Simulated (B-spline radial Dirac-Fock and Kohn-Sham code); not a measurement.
## Binding energies of Mt¹⁶⁺

System: meitnerium as Mt¹⁶⁺, [Rn] 5f7 (tabulated as the ground configuration, which this calculation does not bear out); nuclear rms radius 6.0196 fm (A = 277).

Level of theory: multi-electron Dirac-Fock with separately optimised hole states, Breit and Lamb-shift corrections added in first order; a radial B-spline solver. Correlation and solid-state effects are left out. Energies are counted from the vacuum level.

All terms are in eV, carry their sign (relaxation lowers the binding energy) and add up to the binding energy; ⟨r⟩ is the mean radius of the orbital in the initial state.

| subshell | −ε (Koopmans) | relaxation | Gaunt | retardation | self-energy | vacuum polarisation | binding energy | ⟨r⟩ (bohr) |
| --- | --- | --- | --- | --- | --- | --- | --- | --- |
| K (1s) | 179153.6 | -118.23 | -984.29 | 95.38 | -714.22 | 237.22 | 177669.5 | 0.010 |
| L1 (2s) | 36423.0 | -66.90 | -133.81 | 11.36 | -133.43 | 44.37 | 36144.6 | 0.042 |
| L2 (2p1/2) | 35372.0 | -74.67 | -220.84 | 16.68 | -24.63 | 8.76 | 35077.3 | 0.033 |
| L3 (2p3/2) | 26071.2 | -63.47 | -123.26 | 32.59 | -11.92 | -1.24 | 25903.9 | 0.046 |
| M1 (3s) | 10044.9 | -35.91 | -28.96 | 2.71 | -30.97 | 10.70 | 9962.4 | 0.112 |
| M2 (3p1/2) | 9550.0 | -38.14 | -46.32 | 2.67 | -6.96 | 2.67 | 9463.9 | 0.104 |
| M3 (3p3/2) | 7298.6 | -32.20 | -25.23 | 7.02 | -3.46 | -0.40 | 7244.4 | 0.127 |
| M4 (3d3/2) | 6540.3 | -36.63 | -19.75 | 2.08 | 1.65 | -0.45 | 6487.2 | 0.108 |
| M5 (3d5/2) | 6144.7 | -34.89 | -14.05 | 2.26 | 0.74 | -0.41 | 6098.3 | 0.115 |
| N1 (4s) | 3124.3 | -15.32 | -7.50 | 0.71 | -8.74 | 3.05 | 3096.5 | 0.240 |
| N2 (4p1/2) | 2885.9 | -15.76 | -11.98 | 0.64 | -1.79 | 0.74 | 2857.7 | 0.236 |
| N3 (4p3/2) | 2244.1 | -12.81 | -5.85 | 1.84 | -0.84 | -0.15 | 2226.2 | 0.277 |
| N4 (4d3/2) | 1874.4 | -13.48 | -3.81 | 0.33 | 0.55 | -0.16 | 1857.8 | 0.269 |
| N5 (4d5/2) | 1767.0 | -12.71 | -2.36 | 0.40 | 0.31 | -0.14 | 1752.5 | 0.280 |
| N6 (4f5/2) | 1282.2 | -14.29 | -0.52 | -0.12 | 0.57 | -0.12 | 1267.7 | 0.260 |
| N7 (4f7/2) | 1251.3 | -13.87 | 0.15 | -0.10 | 0.45 | -0.12 | 1237.8 | 0.266 |
| O1 (5s) | 1054.6 | -4.93 | -2.01 | 0.18 | -2.52 | 0.89 | 1046.2 | 0.477 |
| O2 (5p1/2) | 946.9 | -4.81 | -3.15 | 0.14 | -0.44 | 0.20 | 938.8 | 0.486 |
| O3 (5p3/2) | 763.6 | -3.55 | -1.41 | 0.50 | -0.18 | -0.06 | 758.9 | 0.562 |
| O4 (5d3/2) | 601.4 | -3.26 | -0.72 | 0.06 | 0.19 | -0.05 | 597.6 | 0.593 |
| O5 (5d5/2) | 573.4 | -2.97 | -0.37 | 0.08 | 0.13 | -0.05 | 570.2 | 0.615 |
| O6,7 (5f) | 382.0 | -2.30 | 0.20 | -0.04 | 0.15 | -0.04 | 380.0 | 0.695 |
| P1 (6s) | 424.0 | -0.80 | -0.58 | 0.05 | -0.76 | 0.27 | 422.1 | 0.915 |
| P2 (6p1/2) | 377.8 | -0.79 | -0.88 | 0.03 | -0.12 | 0.06 | 376.1 | 0.953 |
| P3 (6p3/2) | 324.3 | -0.49 | -0.39 | 0.14 | -0.04 | -0.02 | 323.5 | 1.088 |

For the deepest level, K (1s), the Breit terms make up -0.500 % of the binding energy, QED -0.268 % and orbital relaxation -0.067 %.

Spin-orbit splittings: 2p 9173.4 eV, 3p 2219.6 eV, 3d 388.8 eV, 4p 631.5 eV, 4d 105.3 eV, 4f 29.85 eV, 5p 179.9 eV, 5d 27.34 eV.

Going to the tabulated ground configuration of the next ion removes an electron from O6,7 (5f), computed at 380.0 eV. NIST lists 386 ± 3 eV as the ionisation energy of this species (theoretical), +6.01 eV from the computed value. Where a p, d or f shell is open in either ion the computed value averages over both j values and all terms, while the table refers to the lowest levels; that difference holds spin-orbit splitting (largest in heavy or highly charged ions), term energies where several electrons share open shells, and correlation, and it can reach 10 % or more.
